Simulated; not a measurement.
Program: an electronic-structure code. Geometries: PBE0-D4/def2-TZVP. ΔE: electronic, gas phase. CCSD(T)/CBS adds triple-zeta CCSD(T) − MP2 to the extrapolated MP2 energy (def2 sets, frozen cores). This one scheme is used for every species. Functionals use def2-TZVPP. HSE06 is defined as in plane-wave codes. Scalar relativity is left out up to krypton. One conformer a species, not always the lowest.

Reaction (ligand exchange at a Zn–S bond): `C[S][Zn][SH]` + H–F → `C[S][Zn][F]` + H₂S

`C[S][Zn][SH]`:

```xyz
8

C     0.625   -1.143    1.099
S     1.522   -0.079   -0.082
Zn   -0.049    1.191   -0.843
S    -1.607    2.491   -1.596
H     1.366   -1.821    1.522
H    -0.143   -1.736    0.605
H     0.184   -0.564    1.909
H    -1.900    1.661   -2.613
```

H–F:

```xyz
2

F    -0.107   -0.396    0.209
H     0.107    0.396   -0.209
```

`C[S][Zn][F]`:

```xyz
7

C     1.088    0.392    0.022
S     0.309   -1.228    0.329
Zn   -1.764   -0.805    0.006
F    -3.464   -0.480   -0.254
H     0.744    1.148    0.725
H     2.157    0.241    0.173
H     0.928    0.731   -1.000
```

H₂S:

```xyz
3

S    -0.367    0.074   -0.494
H    -0.172    0.776    0.632
H     0.538   -0.850   -0.138
```

| level | ΔE (kcal/mol) |
| --- | --- |
| B2PLYP | 4.7 |
| PBE-QIDH | 7.6 |
| PBE | 5.6 |
| revPBE | 5.1 |
| BLYP | 2.3 |
| HSE06 | 7.2 |
| MP2/def2-SVP | 3.3 |
| MP2/def2-QZVPP | 7.2 |

What does CCSD(T)/CBS give? (An estimate is asked.)

The program gave: +6.4 kcal/mol. The listed levels differ from it by -1.7, 1.2, -0.8, -1.3, -4.1, 0.8, -3.1, 0.8 kcal/mol.

Largest T1 diagnostic among the species: 0.015.

From BLYP to BHLYP (50 % exact exchange), in def2-TZVPP and without D4, ΔE moves by +2.2 kcal/mol. The D4 term adds +1.2 kcal/mol with B3LYP and +0.7 kcal/mol with PBE0; it sums over pairs of atoms, weighted by their polarisabilities, and B3LYP, whose exchange is more repulsive, gets the larger term.

B3LYP here is the variant with VWN-RPA as its local correlation; programs differ in this.

Wall-clock times of runs on species here (2 to 8 atoms): CCSD(T)/def2-SVP single point (2 runs), 0.15 s each on 2 threads; CCSD(T)/def2-TZVPP single point (2 runs), 0.25 to 0.3 s each on 2 threads; PBE0-D4/def2-TZVPP single point (4 runs), 0.15 to 2.9 s each on 2 to 4 threads; CCSD(T)/def2-QZVPP single point (2 runs), 0.75 to 8 s each on 2 threads; PBE0-D4/def2-TZVP relaxation (4 runs), 0.6 to 59 s each on 2 to 4 threads; PBE0-D4/def2-TZVP vibrational analysis (4 runs), 1.2 to 87 s each on 2 to 4 threads. The processor was Arm Neoverse V2 (where recorded). Some hosts were shared, and the program was a development build.
